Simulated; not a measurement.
A made-up structure of CH3OSi2 (charge -1), closed shell:

```xyz
7
angstrom
O -0.3364 1.9467 -1.6119
C -0.4084 0.8068 -1.1704
Si 0.2547 0.0848 0.4321
Si -0.1336 -2.0512 0.7880
H -0.9464 0.0346 -1.7845
H 0.9632 1.1578 1.2120
H -0.1593 2.8942 -1.7199
```

It is relaxed with PBE-D4/def2-SVPD and then PBE0-D4/def2-TZVPD. Atoms count as bonded within 1.22 times the sum of their covalent radii (H–H: 0.88 Å). The end point is not checked to be a true minimum.

(1) Does its bonding change? (A judgement: the text doesn't fix the answer.)

## Answers

(1) The calculation gives: Yes. Formed: C2–Si4; broken: none.

Where it ends: The first stage lowers the energy by 2.90 eV in 17 steps. It ends as CH₃OSi₂ ([OH][CH]1[Si][SiH]1), total charge -1:
O1  (-0.898, 1.630, -1.495)
C2  (-0.220, 0.405, -1.164)
Si3  (0.834, 0.209, 0.357)
Si4  (-1.197, -0.577, 0.320)
H5  (-0.003, -0.097, -2.105)
H6  (1.794, 1.258, 0.876)
H7  (-1.075, 2.046, -0.643)
(Å)

Labels in which every atom is bracketed show which atoms are joined, not bond orders.

For scale, one of the runs: PBE0-D4/def2-TZVPD relaxation, 190 basis functions, launched by `dft run in.yaml --threads 2 --pin off --events-out ev --progress --plain --max-ram 4352MiB`. Hardware: 2 CPU threads of an Intel Xeon 6975P-C, shared host. Wall time about 43 s.
